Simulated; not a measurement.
Reactions of `C=C=C(O)[SiH2]S`.

Isolated molecules relaxed with PBE0-D4/def2-TZVP; ΔE leaves out vibrations. CCSD(T)/CBS adds triple-zeta CCSD(T) − MP2 to the extrapolated MP2 energy (def2 sets, frozen cores). This one scheme is used for every species. DFT in def2-TZVPP. B3LYP here is the variant with VWN-RPA as its local correlation; programs differ in this. For Ge outer-core shells are correlated without core-valence functions, which leaves a few kJ/mol of doubt a bond. Scalar relativity is left out up to krypton. One conformer a species, not always the lowest.

```json
{"reaction": "`C=C=C(O)[SiH2]S` → `C=C[SiH2]C(=O)S`", "B3LYP-D4 (kJ/mol)": "-27", "HF/CBS(def2) (kJ/mol)": "-26"}
{"reaction": "`C=C=C(O)[SiH2]S` + `O[SiH2][SiH3]` → `[SiH3][SiH2]O[SiH2]S` + `C=C=CO`", "B3LYP-D4 (kJ/mol)": "-114", "HF/CBS(def2) (kJ/mol)": "-130"}
{"reaction": "`C=C=C(O)[SiH2]S` + silanol → `[SiH3]O[SiH2]S` + `C=C=CO`", "B3LYP-D4 (kJ/mol)": "-111", "HF/CBS(def2) (kJ/mol)": "-133"}
{"reaction": "`C=C=C(O)[SiH2]S` + `O[SiH](F)F` → `F[SiH](F)O[SiH2]S` + `C=C=CO`", "B3LYP-D4 (kJ/mol)": "-106", "HF/CBS(def2) (kJ/mol)": "-132"}
{"reaction": "`C=C=C(O)[SiH2]S` + H₂ → `C=C=CO` + `[SiH3]S`", "B3LYP-D4 (kJ/mol)": "-9", "HF/CBS(def2) (kJ/mol)": "-40"}
{"reaction": "`C=C=C(O)[SiH2]S` → `C=C1O[Si]1(C)S`", "B3LYP-D4 (kJ/mol)": "-131", "HF/CBS(def2) (kJ/mol)": "-119"}
{"reaction": "`C=C=C(O)[SiH2]S` → `C=C([SiH3])OC=S`", "B3LYP-D4 (kJ/mol)": "60", "HF/CBS(def2) (kJ/mol)": "62"}
{"reaction": "`C=C=C(O)[SiH2]S` + `[Cl][GeH3]` → `S[SiH2][GeH3]` + `C=C=C(O)Cl`", "B3LYP-D4 (kJ/mol)": "126", "HF/CBS(def2) (kJ/mol)": "156"}
{"reaction": "`C=C=C(O)[SiH2]S` + H₂ → `C=C=C(O)[SiH3]` + H₂S", "B3LYP-D4 (kJ/mol)": "40", "HF/CBS(def2) (kJ/mol)": "17"}
{"reaction": "`C=C=C(O)[SiH2]S` + `BNC` → `BN(C)[SiH2]S` + `C=C=CO`", "B3LYP-D4 (kJ/mol)": "-26", "HF/CBS(def2) (kJ/mol)": "-32"}
```

Task: Give the CCSD(T)/CBS values in the same order. (Estimate.)

Result: Computed: -23, -112, -110, -104, -9, -143, 62, 128, 41, -30 kJ/mol.

Largest T1 diagnostic: 0.016, for `C=C([SiH3])OC=S`.

Wall-clock times of runs on species here (2 to 13 atoms): PBE0-D4/def2-TZVPP single point (20 runs), 0.05 to 8.5 s each on 2 to 4 threads; B3LYP-D4/def2-TZVPP single point (20 runs), 0.1 to 12 s each on 2 to 4 threads; PBE0-D4/def2-TZVP relaxation (20 runs), 0.15 to 78 s each on 2 to 4 threads; PBE0-D4/def2-TZVP vibrational analysis (12 runs), 0.15 s to 4.4 min each on 2 to 4 threads; CCSD(T)/def2-TZVPP single point (20 runs), 0.1 s to 16 min each on 2 to 4 threads, plus one NVIDIA H100 GPU for one of the runs. They ran on various AMD EPYC, Arm Neoverse and Intel Xeon processors (where recorded). Some hosts and some GPUs were shared with other jobs. The program was a development build.
